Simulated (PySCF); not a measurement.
Diatomics of At with the chalcogens

CCSD(T) with double-zeta basis sets in PySCF, for the lowest determinant that a PBE0 search found; no spin–orbit coupling. De refers to high-spin ground-configuration atoms.

```csv
M,basis,"reference, frozen orbitals",state (unpaired electrons),Re (Å),ωe (cm⁻¹),De (eV)
O,def2-SVP,"ROHF, 5",doublet (π ↑),2.086,522,1.38
Se,def2-SVP,"UHF, 13",doublet (π ↑),2.619,220,1.52
Te,def2-SVP,"UHF, 8",doublet (π ↑),2.821,174,1.46
```

The shortest bond is that of AtO (2.086 Å), the longest that of TeAt (2.821 Å).

Down a group bonds as a rule get longer and wavenumbers fall, partly through the reduced mass; this series shows no clear exception.

Correlated steps freeze the inner cores (5 to 13 orbitals); shallow outer-core shells are correlated. UHF and ROHF references stand side by side, which adds small steps between rows. Correlated levels converge slowly with the basis: in double zeta they bind strong bonds too weakly, by up to about 1 eV, and carry superposition errors of some tenths. Spin–orbit coupling is left out, which matters for elements this heavy, above all for dissociation energies. States were picked by a PBE0 search and need not be the measured ground states.
